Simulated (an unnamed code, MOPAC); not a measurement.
System: C3H9BO (charge 0, singlet). SMILES: COB(C)C

Atoms: C1, O2, B3, C4, C5, H6, H7, H8, H9, H10, H11, H12, H13, H14. Bonds: C1-O2, C1-H6, C1-H7, C1-H8, O2-B3, B3-C4, B3-C5, C4-H9, C4-H10, C4-H11, C5-H12, C5-H13, C5-H14.

Bond lengths (Å) and angles (degrees) optimised at AM1 with MOPAC; PM6 with MOPAC; PM7 with MOPAC; MNDO with MOPAC; PBE/6-31G* with the unnamed code; B3LYP/6-31G* with the unnamed code, each started from the B3LYP-D3(BJ)/def2-TZVP structure (unnamed code) of the last column. A row stands for all coordinates that are equal there; 11 of 27 kinds are shown. 6-31G* holds six Cartesian d functions. No wavenumbers were computed at MNDO, PBE/6-31G*, so these may be saddle points.

```csv
coordinate,AM1,PM6,PM7,MNDO,PBE/6-31G*,B3LYP/6-31G*,B3LYP-D3(BJ)/def2-TZVP
C1-O2,1.423,1.429,1.406,1.398,1.428,1.422,1.421
C1-H6,1.117,1.095,1.096,1.117,1.105,1.097,1.092
C1-H8,1.119,1.098,1.100,1.117,1.102,1.093,1.089
O2-B3,1.359,1.380,1.391,1.352,1.376,1.366,1.363
B3-C4,1.543,1.579,1.593,1.577,1.590,1.588,1.580
B3-C5,1.543,1.576,1.594,1.575,1.582,1.580,1.572
C4-H9,1.108,1.090,1.093,1.108,1.102,1.095,1.090
C4-H10,1.110,1.090,1.094,1.111,1.107,1.100,1.096
C1-O2-B3,118.6,120.6,120.3,129.7,121.6,122.9,122.9
O2-B3-C4,122.8,123.8,125.3,123.4,121.5,121.4,121.2
O2-B3-C5,114.4,112.2,112.7,115.2,115.7,116.1,116.4
```

Mean signed difference of all 13 bond lengths from B3LYP-D3(BJ)/def2-TZVP: AM1 0.008 Å, PM6 0.002 Å, PM7 0.005 Å, MNDO 0.011 Å, PBE/6-31G* 0.011 Å, B3LYP/6-31G* 0.005 Å.
